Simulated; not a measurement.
Polarisability of the helium ion He+, 1s1, at imaginary frequency. All-electron calculation, non-relativistic Kohn-Sham, LDA (Slater exchange, Perdew-Wang correlation), spin-polarised, spherical densities, point nucleus; open shells are filled with parallel spins first. Program: a radial shooting solver on a logarithmic mesh with Libxc functionals. Response by self-consistent Sternheimer equations with the Hartree and adiabatic LDA kernel.

w (hartree)  alpha1(iw) (bohr^3)  alpha2(iw) (bohr^5)
0.00266                   0.3266               0.3146
0.0143                    0.3266               0.3146
0.0360                    0.3264               0.3145
0.0697                    0.3259               0.3142
0.118                     0.3246               0.3134
0.186                     0.3216               0.3117
0.280                     0.3155               0.3081
0.413                     0.3035               0.3008
0.605                     0.2812               0.2867
0.892                     0.2428               0.2603
1.35                      0.1855               0.2154
2.12                      0.1169               0.1507
3.59                     0.05605              0.08027
6.94                     0.01827              0.02819
17.5                    0.003154             0.005025

Static values: alpha1 = 0.3266 bohr^3 (0.04840 angstrom^3; uncoupled 0.3242), alpha2 = 0.3146 bohr^5, alpha3 = 0.7738 bohr^7. C6 = 0.1251, C8 = 0.6821, triple-dipole C9 = 0.03017 atomic units. One-pole (London) frequency 4 C6 / (3 alpha1^2) = 1.564 hartree, against 1.510 for minus the highest occupied eigenvalue. The dipole shielding factor is 0.500, as the force sum rule N/Z = 0.500 demands.

Time and hardware: the calculation behind this took 0.11 s on one thread (processor not recorded).
